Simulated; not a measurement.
Program: an electronic-structure code. Geometries: PBE0-D4/def2-TZVP. ΔE: electronic, gas phase. CCSD(T)/CBS adds triple-zeta CCSD(T) − MP2 to the extrapolated MP2 energy (def2 sets, frozen cores). This one scheme is used for every species. Functionals use def2-TZVPP. One conformer a species, not always the lowest.

Reaction (cleavage of the Al–Si bond): `[AlH2][SiH2]P` + `CCNC` → `CC[N](C)[AlH2]` + `[SiH3]P`

| species | PBE0 energy (Eh) |
| --- | --- |
| `[AlH2][SiH2]P` | -876.51304 |
| `CCNC` | -174.33145 |
| `CC[N](C)[AlH2]` | -417.26693 |
| `[SiH3]P` | -633.60485 |

Task: Work out ΔE.

Result: ΔE = (-417.26693) + (-633.60485) − (-876.51304) − (-174.33145) = -0.02729 Eh = -0.74 eV. CCSD(T)/CBS gives -0.91 eV.

Largest T1 diagnostic among the species: 0.014.

At CCSD(T), def2-SVP lies −0.05 eV from the extrapolated value and def2-TZVPP −0.02 eV. Leaving LDA and LC-ωPBE aside and taking each functional with its dispersion term where it has one, the values, not all of them listed here, spread over 0.20 eV, from CAM-B3LYP-D4 to HSE06-D4. LDA lies −0.16 eV from PBE without D4.

Wall-clock times of runs on species here (7 to 15 atoms): PBE0-D4/def2-TZVPP single point (4 runs), 1.9 to 2.8 s each; PBE0-D4/def2-TZVP vibrational analysis (4 runs), 72 s to 3 min each. They ran on 2 to 4 threads of Intel Xeon Platinum 8581C (where recorded). Some hosts were shared, and the program was a development build.
